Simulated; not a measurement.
**Molecular dynamics of H$_{18}$CO$_{10}$**

input.yaml

```yaml
accuracy: low
crystal:
  lattice:
    - [7.330417, 0.0, 0.0]
    - [0.0, 7.330417, 0.0]
    - [0.0, 0.0, 7.330417]
  atoms:
    - { symbol: O, position: [0.44826158, 0.73213802, 0.33003917] }
    - { symbol: H, position: [0.43899172, 0.78260604, 0.45117732] }
    - { symbol: H, position: [0.31863744, 0.70978238, 0.29650299] }
    - { symbol: O, position: [1.08665739, 0.62763122, 0.27744141] }
    - { symbol: H, position: [1.05746766, 0.50067888, 0.30688699] }
    - { symbol: H, position: [0.97815904, 0.67177546, 0.2139364] }
    - { symbol: O, position: [0.09478211, 0.42471726, 0.91230043] }
    - { symbol: H, position: [0.1393211, 0.53907862, 0.96326145] }
    - { symbol: H, position: [-0.00128243, 0.46381759, 0.82630813] }
    - { symbol: O, position: [0.77105758, 0.78148899, 0.09436465] }
    - { symbol: H, position: [0.65487445, 0.79172574, 0.16122862] }
    - { symbol: H, position: [0.81021848, 0.90473399, 0.06672439] }
    - { symbol: O, position: [0.7898091, 1.0284736, 0.45268919] }
    - { symbol: H, position: [0.85836688, 1.08146861, 0.35135091] }
    - { symbol: H, position: [0.7605311, 0.90592705, 0.4139861] }
    - { symbol: O, position: [0.56031044, 0.32065958, 0.56605588] }
    - { symbol: H, position: [0.62582961, 0.21649819, 0.51539226] }
    - { symbol: H, position: [0.51306645, 0.38876573, 0.46410781] }
    - { symbol: O, position: [0.80213952, 0.56804544, 0.72047386] }
    - { symbol: H, position: [0.71060029, 0.47767747, 0.67747903] }
    - { symbol: H, position: [0.74884001, 0.62167826, 0.82875677] }
    - { symbol: O, position: [-0.00725562, 0.1555974, 0.14828065] }
    - { symbol: H, position: [0.01899471, 0.25693938, 0.06306161] }
    - { symbol: H, position: [0.09923651, 0.07761213, 0.13583773] }
    - { symbol: O, position: [0.10603871, 0.10724235, 0.63471626] }
    - { symbol: C, position: [0.21368097, 0.04935048, 0.77018417] }
    - { symbol: O, position: [0.19349399, -0.0904103, 0.85849289] }
    - { symbol: H, position: [0.00134749, 0.02588999, 0.61490458] }
    - { symbol: H, position: [0.33385124, 0.14075892, 0.77838304] }
basis:
  ecutwfc: 500.0
kpoints:
  mp_grid: { grid: [1, 1, 1] }
hamiltonian:
  xc: r2scan
  dispersion: d3bj
scf:
  occupations: { method: fermi_dirac, width: 0.05 }
  lower_state_search: "off"
md:
  timestep: 0.5
  n_steps: 30
  ensemble: nvt_langevin
  temperature: 700.0
  initial_velocities: maxwell_boltzmann
  seed: 487647
  friction: 0.02
```

Command:

```bash
$ dft run input.yaml --threads 1 --pin off --max-ram 3072MiB --backend cpu --events-out ev --progress --plain --runs-dir out
```

It starts from a partly relaxed structure (largest force component 0.94 eV/Å).

Output, in part (step lines):

```
md step     0: t =     0.00 fs  T =   675.9 K  F+E_penalty+E_count = -6226.32996927 eV  E_kin = 2.533496 eV  (9 SCF iters)
md step     1: t =     0.50 fs  T =   651.5 K  F+E_penalty+E_count = -6226.25809597 eV  E_kin = 2.442146 eV  (8 SCF iters)
md step     2: t =     1.00 fs  T =   598.2 K  F+E_penalty+E_count = -6226.04889448 eV  E_kin = 2.242328 eV  (8 SCF iters)
md step     3: t =     1.50 fs  T =   530.0 K  F+E_penalty+E_count = -6225.78129806 eV  E_kin = 1.986550 eV  (8 SCF iters)
md step     4: t =     2.00 fs  T =   476.0 K  F+E_penalty+E_count = -6225.55750071 eV  E_kin = 1.784119 eV  (8 SCF iters)
md step     5: t =     2.50 fs  T =   437.8 K  F+E_penalty+E_count = -6225.44830607 eV  E_kin = 1.641044 eV  (6 SCF iters)
md step     6: t =     3.00 fs  T =   448.5 K  F+E_penalty+E_count = -6225.44790990 eV  E_kin = 1.681147 eV  (6 SCF iters)
md step     7: t =     3.50 fs  T =   476.7 K  F+E_penalty+E_count = -6225.52358967 eV  E_kin = 1.786965 eV  (6 SCF iters)
md step     8: t =     4.00 fs  T =   519.2 K  F+E_penalty+E_count = -6225.62410581 eV  E_kin = 1.946072 eV  (6 SCF iters)
md step     9: t =     4.50 fs  T =   550.5 K  F+E_penalty+E_count = -6225.69849384 eV  E_kin = 2.063630 eV  (6 SCF iters)
md step    10: t =     5.00 fs  T =   561.5 K  F+E_penalty+E_count = -6225.70380355 eV  E_kin = 2.104891 eV  (8 SCF iters)
md step    11: t =     5.50 fs  T =   503.1 K  F+E_penalty+E_count = -6225.59524451 eV  E_kin = 1.886028 eV  (5 SCF iters)
md step    12: t =     6.00 fs  T =   466.7 K  F+E_penalty+E_count = -6225.37201580 eV  E_kin = 1.749451 eV  (6 SCF iters)
md step    13: t =     6.50 fs  T =   382.3 K  F+E_penalty+E_count = -6225.08895534 eV  E_kin = 1.433029 eV  (6 SCF iters)
md step    14: t =     7.00 fs  T =   357.3 K  F+E_penalty+E_count = -6224.88486272 eV  E_kin = 1.339233 eV  (6 SCF iters)
md step    15: t =     7.50 fs  T =   363.6 K  F+E_penalty+E_count = -6224.90037667 eV  E_kin = 1.363023 eV  (6 SCF iters)
md step    16: t =     8.00 fs  T =   408.0 K  F+E_penalty+E_count = -6225.12217072 eV  E_kin = 1.529518 eV  (6 SCF iters)
md step    17: t =     8.50 fs  T =   482.7 K  F+E_penalty+E_count = -6225.39913729 eV  E_kin = 1.809343 eV  (6 SCF iters)
md step    18: t =     9.00 fs  T =   584.0 K  F+E_penalty+E_count = -6225.60010913 eV  E_kin = 2.188995 eV  (6 SCF iters)
md step    19: t =     9.50 fs  T =   600.2 K  F+E_penalty+E_count = -6225.62953562 eV  E_kin = 2.249720 eV  (6 SCF iters)
md step    20: t =    10.00 fs  T =   556.6 K  F+E_penalty+E_count = -6225.48889420 eV  E_kin = 2.086412 eV  (8 SCF iters)
md step    21: t =    10.50 fs  T =   510.9 K  F+E_penalty+E_count = -6225.24275795 eV  E_kin = 1.914952 eV  (6 SCF iters)
md step    22: t =    11.00 fs  T =   431.5 K  F+E_penalty+E_count = -6224.98705535 eV  E_kin = 1.617499 eV  (6 SCF iters)
md step    23: t =    11.50 fs  T =   390.9 K  F+E_penalty+E_count = -6224.80741820 eV  E_kin = 1.465317 eV  (6 SCF iters)
md step    24: t =    12.00 fs  T =   392.1 K  F+E_penalty+E_count = -6224.74625688 eV  E_kin = 1.469806 eV  (6 SCF iters)
md step    25: t =    12.50 fs  T =   418.3 K  F+E_penalty+E_count = -6224.80371197 eV  E_kin = 1.567961 eV  (6 SCF iters)
md step    26: t =    13.00 fs  T =   465.9 K  F+E_penalty+E_count = -6224.94840339 eV  E_kin = 1.746314 eV  (6 SCF iters)
md step    27: t =    13.50 fs  T =   513.2 K  F+E_penalty+E_count = -6225.14135786 eV  E_kin = 1.923647 eV  (6 SCF iters)
md step    28: t =    14.00 fs  T =   539.0 K  F+E_penalty+E_count = -6225.30739121 eV  E_kin = 2.020531 eV  (6 SCF iters)
md step    29: t =    14.50 fs  T =   535.9 K  F+E_penalty+E_count = -6225.37161468 eV  E_kin = 2.008903 eV  (6 SCF iters)
md step    30: t =    15.00 fs  T =   508.0 K  F+E_penalty+E_count = -6225.28807114 eV  E_kin = 1.904225 eV  (8 SCF iters)
```

All steps were run. The mean temperature of the second half is 31 % below the set value. A run of 0.015 ps of so small a system gives no equilibrium averages. Limits of this set-up: coarse k mesh, low accuracy level.

Mean squared displacements from the first frame to the last, about the centre of mass: O 0.01 Å², H 0.12 Å², C 0.01 Å².

Last frame:

```xyz
29
Lattice="7.3304 0.0000 0.0000 0.0000 7.3304 0.0000 0.0000 0.0000 7.3304" Properties=species:S:1:pos:R:3
O 3.257 5.414 2.303
H 2.826 6.031 2.897
H 2.434 5.093 1.852
O 7.981 4.590 2.001
H 8.181 3.697 2.197
H 7.070 4.749 1.658
O 0.757 3.075 6.737
H 0.888 3.888 7.375
H 0.291 3.546 6.044
O 5.667 5.642 0.754
H 5.032 5.777 1.543
H 6.101 6.502 0.780
O 5.822 7.649 3.312
H 6.333 7.846 2.509
H 5.840 6.673 3.337
O 4.014 2.387 4.160
H 4.514 1.833 3.574
H 3.787 3.121 3.643
O 5.861 4.207 5.335
H 5.341 3.475 4.991
H 5.652 4.426 6.238
O -0.191 1.153 1.053
H -0.005 1.783 0.341
H 0.620 0.752 1.337
O 0.859 0.733 4.601
C 1.553 0.265 5.652
O 1.347 -0.716 6.253
H -0.001 0.265 4.422
H 2.346 0.976 5.912
```

Time of the run: 9.5 min on 1 thread of AMD EPYC 7R43 64-Core Processor (Zen 3) (shared host), peak memory 0.75 GiB.
